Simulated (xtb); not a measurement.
xtb input (GFN1-xTB):

```bash
xtb mol.xyz --gfn 1 --sp --chrg 1 --uhf 0
```
mol.xyz:
```
19

C     -0.37094151    -1.28834631    -0.92018301
C     -0.51914686    -0.17547356     0.08583648
C     -1.18515388     1.06845900    -0.44159281
C     -1.03277760    -0.62065050     1.43344844
O      0.98218667     0.31718171     0.46628329
C      1.95211309     0.71384153    -0.56919916
H      0.22243541    -2.11707280    -0.53214915
H     -1.36835644    -1.67564932    -1.13548800
H      0.04982948    -0.94255448    -1.86305866
H     -0.77017957     1.39117156    -1.39524358
H     -2.23608303     0.83096138    -0.61457200
H     -1.13892185     1.88375014     0.27855568
H     -2.06582177    -0.94848537     1.31175241
H     -1.02200504     0.19364388     2.15674095
H     -0.47240333    -1.47272714     1.82470180
H      2.20024402    -0.13966782    -1.19335582
H      1.48313868     1.50748032    -1.13812391
H      2.82083236     1.09163723    -0.03803461
H      1.37523806    -0.32692240     1.07814909
```

Output:

```
           -------------------------------------------------
          |                Calculation Setup                |
           -------------------------------------------------

           -------------------------------------------------
          |                 G F N 1 - x T B                 |
           -------------------------------------------------

        Reference                      10.1021/acs.jctc.7b00118
      * Hamiltonian:
        H0-scaling (s, p, d)           1.850000    2.250000    2.000000
        zeta-weighting                 0.000000
      * Dispersion:
        s8                             2.400000
        a1                             0.630000
        a2                             5.000000
        s9                             0.000000
      * Repulsion:
        kExp                           1.500000
        rExp                           1.000000
      * Coulomb:
        alpha                          2.000000
        third order                    atomic
        anisotropic                    false
      * Halogen bond correction:
        rad-scale                      1.300000
        damping                        0.440000

          ...................................................
          :                      SETUP                      :
          :.................................................:
          :  # basis functions                  50          :
          :  # atomic orbitals                  50          :
          :  # shells                           38          :
          :  # electrons                        38          :
          :  # halogen bonds                     0          :
          :  max. iterations                   250          :
          :  Hamiltonian                  GFN1-xTB          :
          :  restarted?                      false          :
          :  GBSA solvation                  false          :
          :  PC potential                    false          :
          :  electronic temp.          300.0000000     K    :
          :  accuracy                    1.0000000          :
          :  -> integral cutoff          0.2500000E+02      :
          :  -> integral neglect         0.1000000E-07      :
          :  -> SCF convergence          0.1000000E-05 Eh   :
          :  -> wf. convergence          0.2000000E-04 e    :
          :  Broyden damping             0.4000000          :
          :  net charge                          1          :
          :  unpaired electrons                  0          :
          ...................................................

 iter      E             dE          RMSdq      gap      omega  full diag
   1    -22.0130277 -0.220130E+02  0.719E+00    8.60       0.0  T
   2    -22.0735834 -0.605556E-01  0.432E+00    8.01       1.0  T
   3    -22.0744993 -0.915938E-03  0.724E-01    7.76       1.0  T
   4    -22.0758516 -0.135233E-02  0.110E-01    7.76       1.0  T
   5    -22.0759331 -0.814865E-04  0.250E-02    7.79       1.0  T
   6    -22.0759355 -0.233799E-05  0.338E-03    7.80       6.8  T
   7    -22.0759355 -0.810977E-07  0.195E-03    7.80      11.7  T
   8    -22.0759356 -0.443660E-07  0.181E-04    7.80     126.5  T
   9    -22.0759356 -0.151484E-09  0.311E-05    7.80     737.1  T

   *** convergence criteria satisfied after 9 iterations ***

         #    Occupation            Energy/Eh            Energy/eV
      -------------------------------------------------------------
         1        2.0000           -1.0497595             -28.5654
       ...           ...                  ...                  ...
        13        2.0000           -0.7061022             -19.2140
        14        2.0000           -0.6921334             -18.8339
        15        2.0000           -0.6870644             -18.6960
        16        2.0000           -0.6839464             -18.6111
        17        2.0000           -0.6787477             -18.4697
        18        2.0000           -0.6679449             -18.1757
        19        2.0000           -0.6655671             -18.1110 (HOMO)
        20                         -0.3789132             -10.3108 (LUMO)
        21                         -0.3344908              -9.1020
        22                         -0.3250152              -8.8441
        23                         -0.2999058              -8.1609
        24                         -0.2963463              -8.0640
       ...                                ...                  ...
        50                          0.3212619               8.7420
      -------------------------------------------------------------
                  HL-Gap            0.2866539 Eh            7.8002 eV
             Fermi-level           -0.5222401 Eh          -14.2109 eV

 SCC (total)                   0 d,  0 h,  0 min,  0.016 sec
 SCC setup                      ...        0 min,  0.000 sec (  0.725%)
 Dispersion                     ...        0 min,  0.000 sec (  0.399%)
 classical contributions        ...        0 min,  0.000 sec (  0.175%)
 integral evaluation            ...        0 min,  0.004 sec ( 24.688%)
 iterations                     ...        0 min,  0.003 sec ( 21.706%)
 molecular gradient             ...        0 min,  0.008 sec ( 51.426%)
 printout                       ...        0 min,  0.000 sec (  0.787%)

         :::::::::::::::::::::::::::::::::::::::::::::::::::::
         ::                     SUMMARY                     ::
         :::::::::::::::::::::::::::::::::::::::::::::::::::::
         :: total energy             -21.816225914417 Eh    ::
         :: gradient norm              0.033733628329 Eh/a0 ::
         :: HOMO-LUMO gap              7.800249573573 eV    ::
         ::.................................................::
         :: SCC energy               -22.075935585385 Eh    ::
         :: -> electrostatic           0.122275226509 Eh    ::
         :: repulsion energy           0.266856828833 Eh    ::
         :: dispersion energy         -0.007147157865 Eh    ::
         :: halogen bond corr.         0.000000000000 Eh    ::
         :: add. restraining           0.000000000000 Eh    ::
         :: total charge               1.000000000000 e     ::
         :::::::::::::::::::::::::::::::::::::::::::::::::::::

           -------------------------------------------------
          |                Property Printout                |
           -------------------------------------------------

    * Orbital Energies and Occupations

         #    Occupation            Energy/Eh            Energy/eV
      -------------------------------------------------------------
         1        2.0000           -1.0497595             -28.5654
       ...           ...                  ...                  ...
         7        2.0000           -0.8093226             -22.0228
         8        2.0000           -0.7970349             -21.6884
         9        2.0000           -0.7616842             -20.7265
        10        2.0000           -0.7312045             -19.8971
        11        2.0000           -0.7254498             -19.7405
        12        2.0000           -0.7214092             -19.6305
        13        2.0000           -0.7061022             -19.2140
        14        2.0000           -0.6921334             -18.8339
        15        2.0000           -0.6870644             -18.6960
        16        2.0000           -0.6839464             -18.6111
        17        2.0000           -0.6787477             -18.4697
        18        2.0000           -0.6679449             -18.1757
        19        2.0000           -0.6655671             -18.1110 (HOMO)
        20                         -0.3789132             -10.3108 (LUMO)
        21                         -0.3344908              -9.1020
        22                         -0.3250152              -8.8441
        23                         -0.2999058              -8.1609
        24                         -0.2963463              -8.0640
        25                         -0.2832288              -7.7070
        26                         -0.2653091              -7.2194
        27                         -0.2611493              -7.1062
        28                         -0.2399754              -6.5301
        29                         -0.2373979              -6.4599
        30                         -0.2285458              -6.2190
       ...                                ...                  ...
        50                          0.3212619               8.7420
      -------------------------------------------------------------
                  HL-Gap            0.2866539 Eh            7.8002 eV
             Fermi-level           -0.5222401 Eh          -14.2109 eV

  Mulliken/CM5 charges         n(s)   n(p)   n(d)
     1C    -0.11838 -0.26478   1.021  3.097  0.000
     2C     0.23475  0.21188   1.127  2.638  0.000
     3C    -0.10592 -0.25191   1.018  3.088  0.000
     4C    -0.11310 -0.25926   1.022  3.091  0.000
     5O    -0.38929 -0.63498   1.696  4.693  0.000
     6C     0.15625  0.02398   1.005  2.839  0.000
     7H     0.06423  0.11836   0.936  0.000  0.000
     8H     0.08905  0.14216   0.911  0.000  0.000
     9H     0.06594  0.12042   0.934  0.000  0.000
    10H     0.06438  0.11889   0.936  0.000  0.000
    11H     0.08275  0.13596   0.917  0.000  0.000
    12H     0.07594  0.13090   0.924  0.000  0.000
    13H     0.08778  0.14095   0.912  0.000  0.000
    14H     0.07638  0.13129   0.924  0.000  0.000
    15H     0.06153  0.11567   0.938  0.000  0.000
    16H     0.07205  0.13120   0.928  0.000  0.000
    17H     0.08810  0.14914   0.912  0.000  0.000
    18H     0.09371  0.15318   0.906  0.000  0.000
    19H     0.41385  0.58695   0.586  0.000  0.000

Wiberg/Mayer (AO) data.
largest (>0.10) Wiberg bond orders for each atom

 ---------------------------------------------------------------------------
     #   Z sym  total        # sym  WBO       # sym  WBO       # sym  WBO
 ---------------------------------------------------------------------------
     1   6 C    3.986 --     2 C    1.022     7 H    0.980     9 H    0.978
                             8 H    0.964
     2   6 C    3.745 --     1 C    1.022     3 C    1.020     4 C    1.016
                             5 O    0.633
     3   6 C    3.984 --     2 C    1.020    12 H    0.978    10 H    0.977
                            11 H    0.966
     4   6 C    3.985 --     2 C    1.016    14 H    0.978    15 H    0.977
                            13 H    0.964
     5   8 O    2.341 --     6 C    0.832    19 H    0.808     2 C    0.633
     6   6 C    3.804 --    16 H    0.984    17 H    0.982    18 H    0.975
                             5 O    0.832
     7   1 H    0.997 --     1 C    0.980
     8   1 H    0.993 --     1 C    0.964
     9   1 H    0.997 --     1 C    0.978
    10   1 H    0.997 --     3 C    0.977
    11   1 H    0.994 --     3 C    0.966
    12   1 H    0.995 --     3 C    0.978
    13   1 H    0.993 --     4 C    0.964
    14   1 H    0.995 --     4 C    0.978
    15   1 H    0.997 --     4 C    0.977
    16   1 H    0.999 --     6 C    0.984
    17   1 H    0.999 --     6 C    0.982
    18   1 H    0.995 --     6 C    0.975
    19   1 H    0.842 --     5 O    0.808
 ---------------------------------------------------------------------------

Topologies differ in total number of bonds
Writing topology from bond orders to xtbtopo.mol

 dipole moment from electron density (au)
     X       Y       Z
   1.1618  -0.2979   0.2107  total (Debye):    3.095

           -------------------------------------------------
          | TOTAL ENERGY              -21.816225914417 Eh   |
          | GRADIENT NORM               0.033733628329 Eh/α |
          | HOMO-LUMO GAP               7.800249573573 eV   |
           -------------------------------------------------

------------------------------------------------------------------------
Note: The following floating-point exceptions are signalling: IEEE_DENORMAL
normal termination of xtb
------------------------------------------------------------------------
 total:
 SCF:
```
